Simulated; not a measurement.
Program: an electronic-structure code. Geometries: PBE0-D4/def2-TZVP. ΔE: electronic, gas phase. CBS: MP2 limit from def2 TZ/QZ plus the TZ coupled-cluster correction, frozen cores. This one scheme is used for every species. DFT in def2-TZVPP. def2 core potentials past Kr. For Mo outer-core shells are correlated without core-valence functions, which leaves a few kJ/mol of doubt a bond. One conformer a species, not always the lowest.

Reaction (formal exchange of groups at a Mo–O bond): `C[O][Mo](=[S])(=[S])[Cl]` + CH₄ → `[CH3][Mo](=[S])(=[S])[Cl]` + CH₃OH

| level | ΔE (kcal/mol) |
| --- | --- |
| LC-ωPBE | 28.8 |
| HF/def2-QZVPP | 26.5 |

Task: What does CCSD(T)/CBS give? (Estimate.)

Result: Computed: +27.4 kcal/mol. The listed levels differ from it by 1.4, -0.9 kcal/mol.

Largest T1 diagnostic among the species: 0.025, so the coupled-cluster value is less sure than usual.

From BLYP to BHLYP (50 % exact exchange), in def2-TZVPP and without D4, ΔE moves by −3.7 kcal/mol. Leaving LDA and LC-ωPBE aside and taking each functional with its dispersion term where it has one, the values, not all of them listed here, spread over 5.2 kcal/mol, from ωB97M-V to BLYP-D4. At CCSD(T), def2-SVP lies +4.7 kcal/mol from the extrapolated value and def2-TZVPP +0.4 kcal/mol.

CCSD(T)/CBS has its own doubt, a few kJ/mol and more with outer-core shells, so smaller differences from it don't rank the levels.

Wall-clock times of runs on species here (5 to 9 atoms): BLYP-D4/def2-TZVPP single point (4 runs), 0.25 to 3.8 s each; CCSD(T)/def2-TZVPP single point (4 runs), 0.55 s to 5.5 min each. They ran on 2 to 4 threads of AMD EPYC 9R45 or Arm Neoverse V2 (where recorded). Some hosts were shared, and the program was a development build.
